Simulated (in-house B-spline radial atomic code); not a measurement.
**Th5+: [Ar] 3d10 4s2 (4p1/2)2 (4p3/2)3 4d10 4f14 5s2 5p6 (5d3/2)3 (5d5/2)6 5f1 6s2 6p6 (with a hole in an inner shell)**

All numbers are computed (Dirac-Hartree-Fock, average of the jj configuration; Fermi nucleus of rms radius 5.7848 fm) with a radial B-spline atomic code at the basis-set limit, not measured.

Screening seen three ways: the hydrogenic charge with the same mean radius, Z_r = [3n² - l(l+1)]/(2<r>), the one with the same energy, Z_e = n√(-2ε), and Slater's rules. Values are occupation-weighted means over j. An effective charge above Z reflects the relativistic contraction of the inner shells.

```csv
shell,electrons,ε (eV),<r> (bohr),Z_r,Z_e,Slater
1s,2,-110530,0.0141,106.35,90.13,89.70
2s,2,-20733,0.05844,102.67,78.07,85.85
2p,6,-17663,0.05413,92.37,72.06,85.85
3s,2,-5340.9,0.1519,88.88,59.44,78.75
3p,6,-4457.1,0.155,80.66,54.30,78.75
3d,10,-3535.7,0.1422,73.81,48.36,68.85
4s,2,-1440.4,0.3304,72.64,41.16,62.60
4p,5,-1160.6,0.3509,65.55,36.94,62.60
4d,10,-796.46,0.3677,57.11,30.60,51.85
4f,14,-441.04,0.3657,49.22,22.77,40.45
5s,2,-379.25,0.6923,54.17,26.40,33.20
5p,6,-281.76,0.7671,47.58,22.75,33.20
5d,9,-162.91,0.9018,38.26,17.30,20.20
6s,2,-106.09,1.48,36.49,16.75,13.25
6p,6,-76.861,1.711,30.98,14.26,13.25
5f,1,-61.947,1.272,24.77,10.67,14.00
```

The least bound orbital is 5f5/2 at -61.76 eV, while the most diffuse is 6p3/2 (<r> = 1.764 bohr against 1.269 bohr): energy order and size order differ. The part-filled 4p shell lies below the filled 6p shell in orbital energy.

For the 1s electron the small component carries 12.1 % of the norm, the zero-frequency Breit interaction raises the level by 472.7 eV, self-energy by 320.4 eV, and vacuum polarisation lowers it by 77.33 eV.

The run behind this took 1.3 s (wall time) on one thread (processor not recorded).
